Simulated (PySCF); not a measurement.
Isomers of C6H4F2, mass 114.028 u with the commonest isotopes. The calculation used PBE0-D3(BJ)/def2-SVP geometry optimisation, gas phase (PySCF 2.14.0). One conformer each, none proved a minimum here; rigid rotors.

Question: Order these by radius of gyration √(Σ m r²/M), smallest first.
A. `[CH:1]#[C:2]/[CH:3]=[C:4](\[F:5])[C:6](=[CH2:7])[F:8]` with C3–C4–C6–C7 180°
B. `Fc1ccccc1F`
C. `FC1=CC=C(F)C=C1`

Answer: B (1.827 Å), C (1.971 Å), A (2.138 Å).

Question: Order these by rotational constant B, largest first.
A. `[CH:1]#[C:2]/[CH:3]=[C:4](\[F:5])[C:6](=[CH2:7])[F:8]` with C3–C4–C6–C7 180°
B. `Fc1ccc(F)cc1`
C. `Fc1ccccc1F`

Answer: C (2231 MHz), B (1428 MHz), A (1212 MHz).

Question: Order these by dipole moment, largest first.
A. `FC1=CC=CC=C1F`
B. `[CH:1]#[C:2]/[CH:3]=[C:4](\[F:5])[C:6](=[CH2:7])[F:8]` with C3–C4–C6–C7 180°
C. `FC1=CC=C(F)C=C1`

Answer: A (2.28 D), B (0.45 D), C (0.00 D).

| SMILES | point group | Ia (u·Å²) | Ib (u·Å²) | Ic (u·Å²) | κ | μa (D) | μb (D) | μc (D) |
| --- | --- | --- | --- | --- | --- | --- | --- | --- |
| C#C/C=C(\F)C(=C)F | Cs | 104.21 | 417.00 | 521.21 | -0.88 | 0.40 | 0.20 | 0.00 |
| Fc1ccc(F)cc1 | D2h | 89.16 | 353.78 | 442.94 | -0.87 | 0.00 | 0.00 | 0.00 |
| Fc1ccccc1F | C2v | 154.15 | 226.57 | 380.72 | -0.07 | 2.27 | 0.00 | 0.00 |

Timing: 3 timed runs behind this (PBE0-D3(BJ)/def2-SVP geometry optimisation; inputs of 12 atoms) took 24 to 42 s of wall time each, on one thread of Arm Neoverse V2 (where recorded). Some hosts were shared, so the times are rough.
